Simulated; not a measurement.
Question: The mean radii <r> (bohr) of the occupied orbitals of an atom or ion are listed with their occupations. All-electron calculation, scalar-relativistic Kohn-Sham, exchange-only LDA, spin-polarised, spherical densities, point nucleus. Program: a radial shooting solver on a logarithmic mesh with Libxc functionals.

| orbital | occ. | <r> |
|---|---|---|
| 1s up | 1 | 0.01257 |
| 1s down | 1 | 0.01257 |
| 2s up | 1 | 0.05245 |
| 2s down | 1 | 0.05244 |
| 2p up | 3 | 0.04957 |
| 2p down | 3 | 0.04956 |
| 3s up | 1 | 0.1297 |
| 3s down | 1 | 0.1298 |
| 3p up | 3 | 0.1328 |
| 3p down | 3 | 0.1328 |
| 3d up | 1 | 0.1190 |

Name the element and its charge. Open shells, if any, are filled with parallel spins first.

Answer: Z = 97, berkelium, charge +78: Bk78+ in [Ar] 3d1. The 1s radius gives Z: for a bare nucleus <r> = (2 gamma + 1)/(2Z) with gamma = sqrt(1 - (Z/c)^2), 0.01244 bohr for Z = 97, and screening makes it slightly larger (0.01257 here). The occupations add up to 19, and the charge is Z minus that.

Time and hardware: the calculation behind this took 0.13 s on one thread (processor not recorded).
